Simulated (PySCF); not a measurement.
Ground-state electric properties of a mixed set of molecules.

All values: PBE0/def2-SVPD (PySCF) at GFN2-xTB geometries, gas phase, one conformer each. Core orbitals are frozen in the response; Δα² is half the sum of the squared differences of the principal polarisabilities.

Question: Rank by dipole moment, lowest first.
A. `[SiH3][Si@@H]1C=C(C1)Cl`
B. `[O:1]=[CH:2][SiH2:3][SiH3:4]` with O1–C2–Si3–Si4 -9°
C. `[CH2:1]=[CH:2][Si@@H:3]1[SiH2:4][SiH2:5][SiH2:6][S:7]1` with C1–C2–Si3–Si4 -43°, C2–Si3–Si4–Si5 -127°, Si3–Si4–Si5–Si6 -5°, Si4–Si5–Si6–S7 20°, Si5–Si6–S7–Si3 -28°

Answer: A (1.59 D), C (1.81 D), B (2.08 D).

Question: Rank by mean static polarisability, lowest first.
A. `[SiH3][Si@@H]1C=C(Cl)C1`
B. `Clc1cccnc1`
C. `C=C[Si@@H]1[SiH2][SiH2][SiH2]S1`
D. `O=C[SiH2][SiH3]`

Answer: D (10.90 Å³), B (11.23 Å³), A (15.79 Å³), C (23.40 Å³).

All values together:

```tsv
SMILES	formula	μ (D)	HOMO (eV)	LUMO (eV)	α (Å³)	Δα (Å³)	electrons	α per electron (Å³)
[SiH3][Si@@H]1C=C(Cl)C1	C3H7ClSi2	1.59	-7.40	-0.77	15.79	8.04	70	0.226
O=C[SiH2][SiH3]	CH6OSi2	2.08	-7.12	-1.63	10.90	3.42	48	0.227
Clc1cccnc1	C5H4ClN	2.04	-7.60	-1.21	11.23	7.39	58	0.194
C=C[Si@@H]1[SiH2][SiH2][SiH2]S1	C2H10SSi4	1.81	-7.00	-1.11	23.40	9.65	94	0.249
```

Conformers: `[O:1]=[CH:2][SiH2:3][SiH3:4]` with O1–C2–Si3–Si4 -9°; `[CH2:1]=[CH:2][Si@@H:3]1[SiH2:4][SiH2:5][SiH2:6][S:7]1` with C1–C2–Si3–Si4 -43°, C2–Si3–Si4–Si5 -127°, Si3–Si4–Si5–Si6 -5°, Si4–Si5–Si6–S7 20°, Si5–Si6–S7–Si3 -28°.

Cost: 4 timed runs behind this (TDDFT PBE0/def2-SVPD; inputs of 10 to 17 atoms) took 9.5 to 50 s of wall time each, on one thread of various Arm Neoverse processors (where recorded). Some hosts were shared, so the times are rough.
